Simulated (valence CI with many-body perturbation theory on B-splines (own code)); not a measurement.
**Hyperfine factors and g values of Es⁶⁰⁺**

Computed by configuration interaction combined with many-body perturbation theory (CI+MBPT): three valence electrons over a frozen Dirac-Fock core [Kr], a basis of 9 s, 9 p, 10 d, 8 f, 5 g, 3 h, 1 i functions for each j, with the one-electron correlation potential Σ1 (screened to all orders), the two-electron term Σ2, the three-electron term Σ3, Breit, model QED; selected single and double excitations, second order for the rest (own B-spline code, finite nucleus).

The last digits are not significant, and no measured levels were compared; by estimate large intervals hold to a few tenths of a per cent, small ones and those within an open d or f shell to about a per cent. The list stops below the first excitations out of the core. Only levels of the ground parity were solved; by the run's estimate the other parity begins above the list, which can be wrong where configurations are misplaced.

A/g_I is the dipole constant over the nuclear g factor μ/I (μ in nuclear magnetons, uniformly magnetised nucleus), B/Q the quadrupole constant per barn. Both hold the static response of the core; the bare values leave it out. Large factors of s and p1/2 electrons are usually good to 5 to 10 %; those of open d and f shells near neutrality can be off by tens of per cent, and small factors of p3/2, d and f electrons come from cancelling terms and can be off by a factor of two or in sign, in half-filled shells by more. B is blank for J = 1/2, where it vanishes, and for nearly pure S terms. Energies count from the lowest level.

Levels are named by their leading jj configuration (3d3/2^4 stands for four electrons in 3d with j = 3/2), which in mixed levels can hold well under half, so a name can repeat and another be missing. Letters in brackets count levels of one name in rising energy.

```tsv
Level	E (eV)	g	A/g_I (MHz)	A/g_I bare	B/Q (MHz/b)	B/Q bare
(4d3/2^3) J=3/2	0.00	0.757	94000	92000	-70000	-68000
(4d3/2^2 4d5/2) J=5/2 [a]	80.73	1.060	51600	51700	-38200	-37300
(4d3/2^2 4d5/2) J=3/2	83.89	1.151	40600	41400	-8520	-8220
(4d3/2^2 4d5/2) J=9/2	86.85	1.022	59400	59300	72500	69700
(4d3/2^2 4d5/2) J=7/2	87.17	1.029	57600	57500	30500	29300
(4d3/2^2 4d5/2) J=1/2	87.24	1.771	-48800	-43600		
(4d3/2^2 4d5/2) J=5/2 [b]	101.49	1.199	34200	35400	117000	113000
(4d3/2 4d5/2^2) J=7/2 [a]	166.55	1.139	39200	39900	-15200	-14900
(4d3/2 4d5/2^2) J=9/2	169.81	1.128	43100	43800	14700	13700
(4d3/2 4d5/2^2) J=3/2 [a]	172.24	1.092	49900	50300	-62500	-60400
(4d3/2 4d5/2^2) J=1/2	174.09	1.548	-25900	-22500		
(4d3/2 4d5/2^2) J=5/2 [a]	174.17	1.335	8720	10800	68300	65900
(4d3/2 4d5/2^2) J=11/2	175.33	1.082	49400	49700	133000	129000
(4d3/2 4d5/2^2) J=7/2 [b]	180.19	1.074	51700	52000	27900	27300
(4d3/2 4d5/2^2) J=5/2 [b]	180.46	1.069	53800	54100	-24200	-23400
(4d3/2 4d5/2^2) J=3/2 [b]	192.42	0.847	86800	85600	90300	87400
```

The run behind this needed 59 s of wall time on one thread of Arm Neoverse V1. The host was shared with other jobs.
